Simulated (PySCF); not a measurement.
C4H8F2Si.
Geometry (PBE0-D3(BJ)/def2-SVP, Å), atoms numbered from 1 in this order:
```xyz
15
C4H8F2Si angstrom
F      0.9215   -1.0462    1.9220
C      1.7054   -0.3888    1.0335
F      2.8382   -1.1132    0.8795
C      1.0033   -0.2510   -0.2929
C     -0.2243    0.6246   -0.2346
C     -1.2883    0.4740   -1.3350
Si    -1.8786   -0.0016    0.3674
H      1.9791    0.5839    1.4818
H      1.7365    0.1439   -1.0179
H      0.7502   -1.2719   -0.6256
H     -0.0006    1.6702    0.0180
H     -1.6482    1.3951   -1.8053
H     -1.1152   -0.3270   -2.0633
H     -2.7703    0.9212    1.1120
H     -2.0259   -1.4430    0.6803
```

All values: CAM-B3LYP/def2-SVPD (PySCF, non-relativistic), on one gas-phase PBE0-D3(BJ)/def2-SVP geometry that isn't relaxed in the solvent. The solvent is an IEF-PCM continuum (van der Waals radii × 1.2), and excitations are vertical TDDFT with non-equilibrium linear response and a frozen core. Only the electrostatic response of the medium enters.

Gas-phase singlets (H = HOMO, L = LUMO):

```json
{"state": "S1", "E (eV)": "6.380", "λ (nm)": "194", "f": "0.049", "leading configurations": "H→L+1 50%, H→L 32%, H→L+3 10%"}
{"state": "S2", "E (eV)": "6.466", "λ (nm)": "192", "f": "0.148", "leading configurations": "H→L 64%, H→L+1 27%"}
{"state": "S3", "E (eV)": "6.896", "λ (nm)": "180", "f": "0.016", "leading configurations": "H→L+3 41%, H→L+2 31%, H→L+6 11%"}
{"state": "S4", "E (eV)": "7.046", "λ (nm)": "176", "f": "0.036", "leading configurations": "H→L+2 58%, H→L+3 17%, H→L+1 10%"}
{"state": "S5", "E (eV)": "7.366", "λ (nm)": "168", "f": "0.001", "leading configurations": "H→L+5 43%, H-1→L 35%, H→L+6 9%"}
```

Q: What are the lowest 5 singlets in chloroform (ε = 4.711)?

A: 
| state | E (eV) | λ (nm) | f | leading configurations | change by rank (eV) |
| --- | --- | --- | --- | --- | --- |
| S1 | 6.317 | 196 | 0.250 | H→L 92% | -0.063 |
| S2 | 6.450 | 192 | 0.026 | H→L+1 56%, H→L+3 20%, H→L+2 14% | -0.016 |
| S3 | 6.893 | 180 | 0.010 | H→L+2 45%, H→L+3 21%, H→L+4 15% | -0.003 |
| S4 | 7.004 | 177 | 0.052 | H→L+2 32%, H→L+1 24%, H→L+3 16% | -0.042 |
| S5 | 7.313 | 170 | 0.001 | H→L+5 48%, H-1→L 32% | -0.053 |

Q: The ground-state energy changes by -0.118 eV from gas to chloroform. By how much does the total energy of gas-phase S2 change?

A: E(S2) = E(S0) + excitation energy, so it changes by -0.118 − 0.149 = -0.267 eV: it is lowered more than the ground state, which is what a red shift means. This is the vertical state, with the slow part of the continuum still set for S0.

Q: How do the frontier levels move from gas to chloroform?

A: 
```csv
orbital,gas (eV),solvent (eV),change (eV)
LUMO+2,1.63,1.80,+0.17
LUMO+1,1.31,1.50,+0.19
LUMO,1.02,1.18,+0.16
HOMO,-8.27,-8.07,+0.20
HOMO-1,-9.82,-9.63,+0.19
HOMO-2,-11.31,-11.16,+0.15
HOMO-3,-11.38,-11.25,+0.13
```

The HOMO–LUMO gap goes from 9.29 to 9.25 eV. Rows go by rank; for HOMO-3 and HOMO-2 the atom shares or the degeneracy differ between the runs, so the row needn't follow one orbital.

Hardware: an Arm Neoverse N1 with one thread, on a shared host. Cost: 61 s of wall time, 1.1 GiB resident at most. This is the whole response run at CAM-B3LYP/def2-SVPD in chloroform, SCF included.
